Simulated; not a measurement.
Results of a calculation; reference values are marked as such.
Lu51+, configuration [Ar] 3d2.

Code: a radial shooting solver on a logarithmic mesh with Libxc functionals. Model: Dirac Kohn-Sham, B86b exchange with PBE correlation, spin-unpolarised, spherical densities, point nucleus; open shells are shared between the two j in proportion to 2j + 1.

Energy parts (eV):
| part | energy |
|---|---|
| total | -330717.50 |
| kinetic | 375270.12 |
| electron-nucleus | -745327.72 |
| Hartree | 44273.40 |
| exchange-correlation | -4933.30 |

Orbitals (lengths in bohr, moments of r in powers of bohr):
\begin{tabular}{lrrrr}
orbital & occ. & eigenvalue (eV) & <r^4> & small-component weight \\ \hline
1s1/2 & 2 & -66567.50 & 7.063e-07 & 7.12e-02 \\
2s1/2 & 2 & -14059.01 & 0.0001034 & 1.62e-02 \\
2p1/2 & 2 & -13597.50 & 0.00006255 & 1.62e-02 \\
2p3/2 & 4 & -12464.35 & 0.00008730 & 1.48e-02 \\
3s1/2 & 2 & -5334.388 & 0.003060 & 6.02e-03 \\
3p1/2 & 2 & -5153.503 & 0.002614 & 5.95e-03 \\
3p3/2 & 4 & -4872.085 & 0.003257 & 5.58e-03 \\
3d3/2 & 0.8 & -4606.246 & 0.001993 & 5.41e-03 \\
3d5/2 & 1.2 & -4540.799 & 0.002132 & 5.31e-03 \\
4s1/2 & 0 & -2758.438 & 0.03659 & 2.97e-03 \\
4p1/2 & 0 & -2680.189 & 0.03486 & 2.92e-03 \\
4p3/2 & 0 & -2575.106 & 0.04088 & 2.80e-03 \\
4d3/2 & 0 & -2464.102 & 0.03440 & 2.70e-03 \\
4d5/2 & 0 & -2439.131 & 0.03597 & 2.66e-03 \\
4f5/2 & 0 & -2335.302 & 0.02169 & 2.50e-03 \\
4f7/2 & 0 & -2326.161 & 0.02216 & 2.49e-03 \\
\end{tabular}

The highest occupied level is 3d5/2 at -4540.8 eV. Summed over all electrons, <r^2> = 0.4835 bohr^2, which gives a Langevin (diamagnetic) susceptibility term of -0.383 x 10^-6 cm^3/mol.

The calculation behind this took 0.13 s on one thread (processor not recorded).
